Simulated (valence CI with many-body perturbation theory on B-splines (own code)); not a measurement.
E1 transitions of Fm¹⁷⁺

Level of theory: valence CI with perturbative core correlation (CI+MBPT): five valence electrons over a frozen Dirac-Fock core [Xe] 4f14 5d10, a basis of 7 s, 7 p, 7 d, 7 f, 4 g, 2 h functions for each j, with the one-electron correlation potential Σ1 (screened to all orders), the two-electron term Σ2, the three-electron term Σ3, Breit, model QED; selected single and double excitations, second order for the rest, scaled by the run's own slope (own B-spline code, finite nucleus).

No measured spectrum was set against this ion. As an estimate, terms of the open shell hold to a few per cent of their energy, and close levels can change places; configurations with another count of f electrons can be misplaced by thousands of cm⁻¹. Among the levels kept, up to 1500 cm⁻¹ of a level comes from second order outside the variational space, and about a tenth of that is noise between levels of different J, which matters for small intervals.

Lines 101 to 150 of 519 in falling wavelength, among levels below 300720 cm⁻¹, chosen from the strongest by gf and those to the six lowest levels. Wavelengths and rates use the calculated energies, so an error of 2000 cm⁻¹ moves a line at 43.73 nm by 0.87 % and its rate by three times that or more. Electric multipoles are in the length gauge, E1 and E2 with the static RPA response of the core. Weak lines are less certain than strong ones. Lines between different terms over intervals too small for the method are left out, as are lines whose strength nearly cancels. Where a level lies close to another of its J and parity, the split of strength between their lines is uncertain. The highest levels of a list are the least certain.

Levels are named by their leading jj configuration (3d3/2^4 stands for four electrons in 3d with j = 3/2), which in mixed levels can hold well under half, so a name can repeat and another be missing. Letters in brackets count levels of one name in rising energy.

| λ vac (nm) | Upper | Lower | A (s⁻¹) | S (a.u.) with core polarisation | S without |
| --- | --- | --- | --- | --- | --- |
| 43.73 | (5f5/2 5f7/2^2 6s 6p1/2) J=7/2 | (5f5/2 5f7/2^2 6s^2) J=5/2 [a] | 1.07e+08 | 3.55e-02 | 5.11e-02 |
| 43.71 | (5f5/2^2 5f7/2 6s 6p1/2) J=3/2 [b] | (5f5/2^2 5f7/2 6s^2) J=1/2 | 1.62e+08 | 2.66e-02 | 3.86e-02 |
| 43.71 | (5f5/2^2 5f7/2^2 6s) J=9/2 [e] | (5f5/2 5f7/2^2 6s^2) J=7/2 [a] | 1.78e+08 | 7.34e-02 | 1.06e-01 |
| 43.70 | (5f5/2^2 5f7/2^2 6s) J=9/2 [d] | (5f5/2 5f7/2^2 6s^2) J=9/2 [a] | 8.11e+07 | 3.34e-02 | 4.83e-02 |
| 43.62 | (5f5/2^2 5f7/2^2 6s) J=7/2 [b] | (5f5/2^2 5f7/2 6s^2) J=5/2 [b] | 9.16e+07 | 3.00e-02 | 4.35e-02 |
| 43.62 | (5f5/2^2 5f7/2^2 6s) J=9/2 [b] | (5f5/2^2 5f7/2 6s^2) J=7/2 [b] | 2.27e+08 | 9.31e-02 | 1.35e-01 |
| 43.56 | (5f5/2 5f7/2^2 6s 6p1/2) J=5/2 | (5f5/2 5f7/2^2 6s^2) J=7/2 [a] | 1.55e+08 | 3.78e-02 | 5.49e-02 |
| 43.55 | (5f5/2^3 5f7/2 6s) J=5/2 [a] | (5f5/2^3 6s^2) J=3/2 | 1.03e+08 | 2.52e-02 | 3.65e-02 |
| 43.54 | (5f5/2^2 5f7/2^2 6s) J=13/2 [f] | (5f5/2 5f7/2^2 6s^2) J=11/2 [a] | 1.74e+08 | 9.91e-02 | 1.44e-01 |
| 43.52 | (5f5/2^2 5f7/2^2 6s) J=13/2 [d] | (5f5/2 5f7/2 6s^2 6p1/2) J=11/2 | 1.15e+08 | 6.52e-02 | 9.40e-02 |
| 43.50 | (5f5/2 5f7/2^2 6s 6p1/2) J=15/2 [a] | (5f5/2^2 5f7/2 6s^2) J=13/2 | 9.25e+08 | 6.01e-01 | 8.67e-01 |
| 43.47 | (5f5/2^2 5f7/2^2 6s) J=13/2 [b] | (5f5/2^2 5f7/2 6s^2) J=11/2 [b] | 9.15e+07 | 5.19e-02 | 7.52e-02 |
| 43.44 | (5f5/2^2 5f7/2 6s 6p1/2) J=5/2 [g] | (5f5/2 5f7/2 6s^2 6p1/2) J=7/2 [a] | 1.09e+08 | 2.65e-02 | 3.82e-02 |
| 43.42 | (5f5/2^2 5f7/2 6s 6p1/2) J=7/2 [g] | (5f5/2 5f7/2^2 6s^2) J=7/2 [a] | 7.67e+07 | 2.48e-02 | 3.58e-02 |
| 43.41 | (5f5/2^2 5f7/2^2 6s) J=9/2 [f] | (5f5/2 5f7/2^2 6s^2) J=9/2 [a] | 8.30e+07 | 3.35e-02 | 4.84e-02 |
| 43.38 | (5f5/2^2 5f7/2^2 6s) J=15/2 [a] | (5f5/2 5f7/2^2 6s^2) J=13/2 [a] | 6.98e+07 | 4.50e-02 | 6.46e-02 |
| 43.33 | (5f5/2^3 5f7/2 6s) J=9/2 [d] | (5f5/2^2 5f7/2 6s^2) J=7/2 [a] | 1.25e+08 | 5.01e-02 | 7.25e-02 |
| 43.32 | (5f5/2 5f7/2^2 6s 6p1/2) J=11/2 [b] | (5f5/2 5f7/2^2 6s^2) J=9/2 [a] | 1.01e+08 | 4.86e-02 | 7.03e-02 |
| 43.26 | (5f5/2^2 5f7/2 6s 6p1/2) J=9/2 [a] | (5f5/2^2 5f7/2 6s^2) J=11/2 [a] | 6.81e+07 | 2.72e-02 | 3.93e-02 |
| 43.21 | (5f5/2^2 5f7/2^2 6s) J=11/2 [e] | (5f5/2 5f7/2^2 6s^2) J=9/2 [a] | 1.17e+08 | 5.59e-02 | 8.08e-02 |
| 43.21 | (5f5/2^2 5f7/2 6s 6p1/2) J=11/2 [c] | (5f5/2^2 5f7/2 6s^2) J=13/2 | 6.57e+07 | 3.14e-02 | 4.57e-02 |
| 43.15 | (5f5/2^2 5f7/2 6s 6p1/2) J=11/2 [a] | (5f5/2^3 6s^2) J=9/2 | 1.20e+09 | 5.69e-01 | 8.22e-01 |
| 43.14 | (5f5/2^2 5f7/2 6s 6p1/2) J=13/2 [b] | (5f5/2^2 5f7/2 6s^2) J=13/2 | 1.21e+08 | 6.74e-02 | 9.74e-02 |
| 43.14 | (5f5/2^2 5f7/2 6s 6p1/2) J=7/2 [a] | (5f5/2^3 6s^2) J=5/2 | 1.95e+08 | 6.17e-02 | 8.91e-02 |
| 43.12 | (5f5/2^2 5f7/2^2 6s) J=11/2 [f] | (5f5/2 5f7/2^2 6s^2) J=11/2 [a] | 6.89e+07 | 3.27e-02 | 4.76e-02 |
| 43.09 | (5f5/2^2 5f7/2^2 6s) J=7/2 [d] | (5f5/2 5f7/2 6s^2 6p1/2) J=9/2 [b] | 1.60e+08 | 5.05e-02 | 7.40e-02 |
| 43.06 | (5f5/2^2 5f7/2 6s 6p1/2) J=11/2 [e] | (5f5/2 5f7/2 6s^2 6p1/2) J=9/2 [b] | 8.77e+07 | 4.14e-02 | 5.92e-02 |
| 43.04 | (5f5/2^2 5f7/2^2 6s) J=15/2 [b] | (5f5/2 5f7/2^2 6s^2) J=13/2 [a] | 1.13e+08 | 7.11e-02 | 1.03e-01 |
| 43.00 | (5f5/2^2 5f7/2^2 6s) J=9/2 [i] | (5f5/2 5f7/2 6s^2 6p1/2) J=7/2 [b] | 1.46e+08 | 5.73e-02 | 8.29e-02 |
| 42.97 | (5f5/2^2 5f7/2 6s 6p1/2) J=5/2 [b] | (5f5/2^2 5f7/2 6s^2) J=3/2 [a] | 2.21e+08 | 5.20e-02 | 7.52e-02 |
| 42.89 | (5f5/2^2 5f7/2^2 6s) J=7/2 [h] | (5f5/2 5f7/2 6s^2 6p1/2) J=9/2 [c] | 1.42e+08 | 4.44e-02 | 6.44e-02 |
| 42.86 | (5f5/2^2 5f7/2 6s 6p1/2) J=9/2 [b] | (5f5/2^2 5f7/2 6s^2) J=9/2 | 1.46e+08 | 5.67e-02 | 8.20e-02 |
| 42.84 | (5f5/2^2 5f7/2 6s 6p1/2) J=5/2 [b] | (5f5/2^2 5f7/2 6s^2) J=5/2 [a] | 2.87e+08 | 6.69e-02 | 9.68e-02 |
| 42.83 | (5f5/2^2 5f7/2^2 6s) J=11/2 [g] | (5f5/2 5f7/2 6s^2 6p1/2) J=9/2 [c] | 1.01e+08 | 4.68e-02 | 6.78e-02 |
| 42.82 | (5f5/2^3 5f7/2 6s) J=11/2 [a] | (5f5/2^3 6s^2) J=9/2 | 4.00e+07 | 1.86e-02 | 2.68e-02 |
| 42.77 | (5f5/2^2 5f7/2 6s 6p1/2) J=15/2 | (5f5/2^2 5f7/2 6s^2) J=15/2 | 1.90e+08 | 1.18e-01 | 1.70e-01 |
| 42.76 | (5f5/2^2 5f7/2 6s 6p1/2) J=5/2 [a] | (5f5/2^3 6s^2) J=5/2 | 8.77e+07 | 2.03e-02 | 2.93e-02 |
| 42.69 | (5f5/2^3 5f7/2 6s) J=7/2 [d] | (5f5/2^2 6s^2 6p1/2) J=5/2 | 9.23e+07 | 2.84e-02 | 4.08e-02 |
| 42.69 | (5f5/2^2 5f7/2 6s 6p1/2) J=11/2 [c] | (5f5/2^2 5f7/2 6s^2) J=9/2 | 5.83e+07 | 2.69e-02 | 3.86e-02 |
| 42.69 | (5f5/2^2 5f7/2 6s 6p1/2) J=5/2 [c] | (5f5/2^2 5f7/2 6s^2) J=5/2 [a] | 1.38e+08 | 3.17e-02 | 4.58e-02 |
| 42.67 | (5f5/2^2 5f7/2 6s 6p1/2) J=17/2 | (5f5/2^2 5f7/2 6s^2) J=15/2 | 1.91e+09 | 1.32e+00 | 1.90e+00 |
| 42.65 | (5f5/2^2 5f7/2 6s 6p1/2) J=11/2 [f] | (5f5/2 5f7/2 6s^2 6p1/2) J=9/2 [b] | 6.87e+07 | 3.16e-02 | 4.54e-02 |
| 42.65 | (5f5/2^2 5f7/2^2 6s) J=5/2 [a] | (5f5/2^2 6s^2 6p1/2) J=5/2 | 1.81e+08 | 4.15e-02 | 6.02e-02 |
| 42.65 | (5f5/2^2 5f7/2^2 6s) J=11/2 [h] | (5f5/2 5f7/2 6s^2 6p1/2) J=9/2 [c] | 2.68e+08 | 1.23e-01 | 1.78e-01 |
| 42.64 | (5f5/2^2 5f7/2 6s 6p1/2) J=7/2 [d] | (5f5/2^2 5f7/2 6s^2) J=5/2 [a] | 2.43e+08 | 7.44e-02 | 1.07e-01 |
| 42.59 | (5f5/2^2 5f7/2 6s 6p1/2) J=11/2 [f] | (5f5/2 5f7/2 6s^2 6p1/2) J=11/2 | 8.82e+07 | 4.03e-02 | 5.88e-02 |
| 42.55 | (5f5/2^2 5f7/2 6s 6p1/2) J=11/2 [e] | (5f5/2 5f7/2^2 6s^2) J=13/2 [a] | 2.61e+08 | 1.19e-01 | 1.73e-01 |
| 42.53 | (5f5/2^2 5f7/2^2 6s) J=5/2 [b] | (5f5/2^2 6s^2 6p1/2) J=3/2 | 1.44e+08 | 3.29e-02 | 4.77e-02 |
| 42.53 | (5f5/2 5f7/2^2 6s 6p1/2) J=11/2 [d] | (5f5/2 5f7/2 6s^2 6p1/2) J=9/2 [c] | 1.48e+08 | 6.74e-02 | 9.73e-02 |
| 42.52 | (5f5/2^2 5f7/2 6s 6p1/2) J=9/2 [f] | (5f5/2 5f7/2 6s^2 6p1/2) J=9/2 [a] | 1.07e+08 | 4.06e-02 | 5.90e-02 |

Time and hardware: the calculation behind this took 23 min (wall time) on one thread of Intel Xeon at 2.3 GHz. The host was shared with other jobs, which can slow a run.
